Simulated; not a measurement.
Values are calculated unless marked as measured or tabulated.
Problem. Neutral copernicium, configuration [Rn] 5f14 6d9 7s2 7p1 (a chosen configuration; the ground configuration is not known). Level of theory: scalar-relativistic Kohn-Sham, PBEsol, spin-polarised, spherical densities, finite nucleus; open shells are filled with parallel spins first (spin-orbit coupling, left out, can overturn this in heavy ions); Fermi nuclear charge, rms radius 6.07 fm (estimated from 0.836 A^(1/3) + 0.57 fm) (a radial shooting solver on a logarithmic mesh with Libxc functionals). Some entries of the table are withheld. Estimate them.

orbital,occ.,eigenvalue (eV),<r> (bohr)
1s up,1,-192091.5,0.009812
1s down,1,-192091.5,0.009812
2s up,1,-39101.56,0.04120
2s down,1,-39101.52,0.04120
2p up,3,-29388.78,0.04156
2p down,3,-29388.75,0.04156
3s up,1,-10475.55,0.1076
3s down,1,-10475.53,0.1076
3p up,3,-7884.487,0.1173
3p down,3,-7884.467,0.1173
3d up,5,-6308.870,0.1083
3d down,5,-6308.840,0.1083
4s up,1,-2988.120,0.2295
4s down,1,-2988.085,0.2295
4p up,3,-2149.764,0.2578
4p down,3,-2149.732,0.2578
4d up,5,-1550.490,0.2663
4d down,5,-1550.452,0.2663
4f up,7,-993.8826,0.2528
4f down,7,-993.8465,0.2528
5s up,1,-773.3853,0.4530
5s down,1,-773.3071,0.4530
5p up,3,-494.2536,0.5246
5p down,3,-494.1831,0.5246
5d up,5,-276.2765,0.5922
5d down,5,-276.2033,0.5921
6s up,1,-140.3816,0.9268
6s down,1,-140.1094,0.9260
5f up,7,-77.1174,(1)
5f down,7,-76.9889,(2)
6p up,3,-65.7547,1.163
6p down,3,-65.2844,1.161
7s up,1,(3),2.364
6d up,5,-12.0010,1.695
7s down,1,(4),2.357
6d down,4,-11.3462,1.689
7p up,1,-2.4304,4.020

Solution. 
(1) 5f up <r> (bohr): 0.7095
(2) 5f down <r> (bohr): 0.7089
(3) 7s up eigenvalue (eV): -12.2490
(4) 7s down eigenvalue (eV): -11.5063

Timing: the run behind this took 0.5 s of wall time on one thread (processor not recorded).
